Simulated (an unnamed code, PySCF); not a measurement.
HS, charge -1, singlet, at a GFN2-xTB geometry (a state made from the parent by changing its charge), with bond 2-1 at 1.4 times its length. Base run: CASSCF(4,3)/cc-pVDZ (PySCF). Started from the RHF orbitals, it ends on a higher local solution whose active space misses the stretched bond's σ/σ* pair, and every ΔE below is measured from that solution. The same active space ends lower when started from MP2 natural orbitals, which bring that pair in (occupations 1.90 and 0.10), and when run with the unnamed code.

Here is a job for PySCF.
```python
from pyscf import gto, scf, mcscf
import numpy

mol = gto.M(
    atom='''
S    -0.000000   -0.000000   -0.078642
H     0.000000    0.000000    1.793029
''',
    basis='cc-pvdz',
    charge=-1,
    spin=0,
    verbose=4,
)

mf = scf.RHF(mol)
mf.kernel()
mc = mcscf.CASSCF(mf, 3, 4)
mc.fix_spin_(ss=0.0)
mc.kernel()
occ = numpy.linalg.eigvalsh(mc.fcisolver.make_rdm1(mc.ci, mc.ncas, mc.nelecas))[::-1]
ss = mc.fcisolver.spin_square(mc.ci, mc.ncas, mc.nelecas)[0]
print('natural occupations', occ.round(4), ' <S^2>', round(ss, 4))
```

Programs used: unnamed code, PySCF; a row that names a program was run with it.

Variants of this job, named by their change:

```csv
change,ΔE vs base (mEh),natural occupations,<S^2> of the state
base,0.000,1.99 1.99 0.01,0.00
"code = unnamed; correction = SC-NEVPT2, all electrons",?,-,-
start = MP2 natural orbitals,-29.400,2.00 1.90 0.10,0.00
"active space = 8 electrons, 9 orbitals",-88.366,1.99 1.98 1.98 1.89 0.12 0.01 0.01 0.01 0.01,0.00
orbitals = fixed (CASCI),?,2.00 2.00 0.01,0.00
conv_tol = 1e-5,0.000,1.99 1.99 0.01,0.00
"active space = 8 electrons, 8 orbitals",-72.616,1.99 1.99 1.98 1.90 0.10 0.01 0.01 0.01,0.00
solver = newton,0.000,1.99 1.99 0.01,0.00
code = unnamed,-30.296,-,-
orbitals = fixed (CASCI); correction = SC-NEVPT2,-137.3,2.00 2.00 0.01,0.00
```

**Question.** What belongs in the gaps?

**Answer.** 
- code = unnamed; correction = SC-NEVPT2, all electrons, ΔE vs base (mEh): -151.9
- orbitals = fixed (CASCI), ΔE vs base (mEh): 1.266

Active orbitals are taken around the Fermi level unless the row says otherwise; CASSCF can end in different local minima, and two programs can end on different orbitals. State-averaged rows give the lowest state.
